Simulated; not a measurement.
Values are calculated unless marked as measured or tabulated.
Valence configurations of Np I (all share [Rn]). Code: a radial shooting solver on a logarithmic mesh with Libxc functionals. Model: scalar-relativistic Kohn-Sham, r2SCAN, spin-polarised, spherical densities, finite nucleus; open shells are filled with parallel spins first (spin-orbit coupling, left out, can overturn this in heavy ions); meta-GGA in the generalised Kohn-Sham scheme; Fermi nuclear charge, rms radius 5.7436 fm. Energies are relative to 5f4 6d1 7s2; eigenvalues in eV for spin up.

valence          E (eV)  moment (Bohr magnetons)   e(5f)   e(6d)   e(7p)   e(7s)
5f4 6d1 7s2       0.000                        5  -5.238  -2.717       -  -4.674
5f4 6d2 7s1       0.462                        7  -4.028  -2.298       -  -4.620
5f4 6d1.5 7s1.5   0.446                        6  -4.675  -2.549       -  -4.715
5f5 7s2          -1.592                        5  -2.283       -       -  -4.031
5f6 7p1           2.861                        7  -0.709       -  -1.615       -
5f3 6d2 7s2       3.589                        5  -8.309  -3.743       -  -5.221
5f5 6d2           2.058                        7  -1.043  -1.240       -       -
5f4.5 6d1 7s1.5  -0.402                        6  -3.261  -2.082       -  -4.424
5f5 6d1 7s1      -0.406                        7  -1.457  -1.495       -  -4.087

NIST lists [Rn] 5f4 6d1 7s2 as the ground configuration; this level of theory puts 5f5 7s2 lower, by 1.592 eV. The energies are those of spherical high-spin densities, not of single terms. No valid solution was reached for [Rn] 5f6 6d1.

Timing: 10 timed runs behind this (1 unconverged or failed) lasted 0.39 to 3.7 s of wall time each (median 0.43 s), on one thread (processor not recorded).
